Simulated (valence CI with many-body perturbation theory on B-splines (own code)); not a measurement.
**Missing levels of Rf⁷⁰⁺**

Level of theory: configuration interaction combined with many-body perturbation theory (CI+MBPT): six valence electrons over a frozen Dirac-Fock core [Ar] 3d10, radial functions for each j: 9 s, 9 p, 8 d, 6 f, 3 g, 1 h, with the one-electron correlation potential Σ1, the two-electron term Σ2, the three-electron term Σ3, Breit, model QED; selected CI, second order for the rest, scaled by the run's own slope (own B-spline code, finite nucleus).

The last digits are not significant, and no measured levels were compared; by estimate large intervals hold to a few tenths of a per cent, small ones and those within an open d or f shell to about a per cent. Among the levels kept, up to 680 cm⁻¹ of a level comes from second order outside the variational space, and about a tenth of that is noise between levels of different J, which matters for small intervals.

```csv
Level,E (Ry)
(4s^2 4p1/2^2 4p3/2^2) J=2,0.000
(4s^2 4p1/2^2 4p3/2^2) J=0,1.063
(4s^2 4p1/2^2 4p3/2 4d3/2) J=2,19.576
(4s^2 4p1/2^2 4p3/2 4d3/2) J=0,19.943
(4s^2 4p1/2^2 4p3/2 4d3/2) J=1,20.055
(4s^2 4p1/2^2 4p3/2 4d3/2) J=3,?
(4s^2 4p1/2^2 4p3/2 4d5/2) J=4,28.313
(4s^2 4p1/2^2 4p3/2 4d5/2) J=2,28.892
(4s^2 4p1/2^2 4p3/2 4d5/2) J=3,30.056
(4s^2 4p1/2^2 4p3/2 4d5/2) J=1,?
(4s^2 4p1/2^2 4d3/2^2) J=2,39.545
(4s^2 4p1/2^2 4d3/2^2) J=0,40.682
(4s^2 4p1/2 4p3/2^3) J=1,?
(4s^2 4p1/2 4p3/2^3) J=2,44.991
(4s^2 4p1/2^2 4d3/2 4d5/2) J=3,?
(4s^2 4p1/2^2 4d3/2 4d5/2) J=4,48.888
(4s^2 4p1/2^2 4d3/2 4d5/2) J=2,49.161
(4s^2 4p1/2^2 4d3/2 4d5/2) J=1,?
(4s^2 4p1/2^2 4p3/2 4f5/2) J=3,50.665
(4s^2 4p1/2^2 4p3/2 4f5/2) J=2,?
```

Levels are named by their leading jj configuration (3d3/2^4 stands for four electrons in 3d with j = 3/2), which in mixed levels can hold well under half, so a name can repeat and another be missing.

Question: The levels stand in rising order. What does the calculation give for the missing energies?

Answer: (4s^2 4p1/2^2 4p3/2 4d3/2) J=3 20.078; (4s^2 4p1/2^2 4p3/2 4d5/2) J=1 30.543; (4s^2 4p1/2 4p3/2^3) J=1 44.534; (4s^2 4p1/2^2 4d3/2 4d5/2) J=3 48.654; (4s^2 4p1/2^2 4d3/2 4d5/2) J=1 49.502; (4s^2 4p1/2^2 4p3/2 4f5/2) J=2 51.081.

Run time: the run behind this took 9.8 min of wall time on one thread of Intel Xeon at 2.3 GHz. The host was shared with other jobs.
